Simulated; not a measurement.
Consider the formal exchange of groups at a B–N bond: `C#CBN=C` + `BC` → `C#CBBC` + `C=N`.

Gas-phase electronic energies from the program, PBE0-D4/def2-TZVP geometries. CCSD(T)/CBS adds triple-zeta CCSD(T) − MP2 to the extrapolated MP2 energy (def2 sets, frozen cores). This one scheme is used for every species. Functionals use def2-TZVPP. Each species was taken in one conformer, which may not be the lowest.

CCSD(T)/CBS gives +109.8 kJ/mol.

(1) Another level gave +113.2 kJ/mol. Which?
A. CAM-B3LYP-D4/def2-TZVPP
B. B97M-V/def2-TZVPP
C. ωB97M-V/def2-TZVPP
D. LDA (SPW92)/def2-TZVPP

Largest T1 diagnostic among the species: 0.016.

## Answers

(1) C. ωB97M-V 113.2, B97M-V 104.5, CAM-B3LYP-D4 118.6, LDA (SPW92) 128.1 kJ/mol.

From BLYP to BHLYP (50 % exact exchange), in def2-TZVPP and without D4, ΔE moves by −3.4 kJ/mol. At CCSD(T), def2-SVP lies +15.7 kJ/mol from the extrapolated value and def2-TZVPP +0.0 kJ/mol. In def2-TZVPP, CCSD(T) changes the Hartree–Fock value by +3.6 kJ/mol (the triples alone add +1.7 kJ/mol) and MP2 changes it by +11.8 kJ/mol.

CCSD(T)/CBS has its own doubt, a few kJ/mol and more with outer-core shells, so smaller differences from it don't rank the levels.

Wall times of runs on species here (5 to 11 atoms): PBE0-D4/def2-TZVPP single point (4 runs), 0.8 to 7.5 s each; PBE0-D4/def2-TZVP vibrational analysis (4 runs), 11 s to 7.4 min each. They ran on 2 threads of Intel Xeon at 2.5 GHz or Intel Xeon at 2.7 GHz (where recorded). Some hosts were shared with other jobs. The program was a development build.
